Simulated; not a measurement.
Mn2+, configuration [Ar] 3d5. All-electron calculation, scalar-relativistic Kohn-Sham, PBEsol, spin-polarised, spherical densities, point nucleus; open shells are filled with parallel spins first. Program: a radial shooting solver on a logarithmic mesh with Libxc functionals.

Local quantities along the radius. ELF = 1/(1 + alpha^2) is the electron localisation function; alpha = (tau - tau_W)/tau_unif compares the Pauli kinetic energy density with that of the uniform gas (summed over spins); 4 pi r^2 rho is in e/bohr; -r V(r) is the screened charge that the Kohn-Sham potential of spin up presents (atomic units); r v_xc is r times the local exchange-correlation potential of spin up (hartree bohr). tau is taken from the large components.

r (bohr)    ELF    alpha  4 pi r^2 rho  -r V(r)   r v_xc
0.005067  1.000  0.01787         2.854    24.57  -0.1239
0.006598  1.000  0.01965         4.443    24.43  -0.1514
0.008591  1.000  0.02238         6.759    24.25  -0.1851
0.01119   0.999  0.02666         9.980    24.02  -0.2255
0.01457   0.999  0.03361         14.17    23.72  -0.2724
0.01897   0.998  0.04553         19.15    23.34  -0.3250
0.0247    0.995  0.06764         24.26    22.86  -0.3804
0.03216   0.987   0.1127         28.35    22.27  -0.4341
0.04188   0.956   0.2145         30.04    21.54  -0.4792
0.05453   0.824   0.4620         28.60    20.67  -0.5089
0.071     0.496    1.007         25.23    19.62  -0.5221
0.09246   0.281    1.598         23.15    18.41  -0.5366
0.1204    0.370    1.306         25.39    17.06  -0.6149
0.1568    0.659   0.7189         30.74    15.57  -0.7446
0.2041    0.818   0.4713         33.02    13.95  -0.8443
0.2658    0.790   0.5154         27.25    12.26  -0.8663
0.3461    0.418    1.179         17.10    10.53  -0.8032
0.4507    0.168    2.224         11.74    8.807  -0.7733
0.5915    0.511   0.9784         13.49    7.189  -0.9675
0.7703    0.785   0.5228         14.90    5.674   -1.107
1.003     0.778   0.5345         11.41    4.425   -1.125
1.306     0.606   0.8060         6.003    3.560   -1.019
1.701     0.311    1.488         2.314    3.017  -0.8331
2.214     0.106    2.898        0.7000    2.658  -0.6089
2.883     0.026    6.155        0.1640    2.443  -0.4335
3.755     0.003    17.18       0.02561    2.351  -0.3494
4.889     0.000    76.54      0.002056    2.200  -0.2003

On this mesh the ELF has minima near r = 0.092, 0.45 bohr, which separate the shells, and maxima near 0.23 (0.83), 0.88 (0.80).

Self-consistent cycle (total energy in hartree, residual of the potential): 1: -1154.259040, 5e+00; 2: -1155.941052, 2e+00; 3: -1156.484387, 3e-01; 4: -1156.481364, 4e-01; 5: -1156.506715, 4e-02; 6: -1156.507044, 1e-03; 7: -1156.507045, 4e-03; 8: -1156.507048, 5e-04; 9: -1156.507047, 3e-05; 10: -1156.507047, 2e-05; 11: -1156.507047, 7e-06; 12: -1156.507047, 3e-07; 13: -1156.507047, 7e-09; 14: -1156.507047, 3e-09.

Timing: the calculation behind this took 0.21 s of wall time on one thread (processor not recorded).
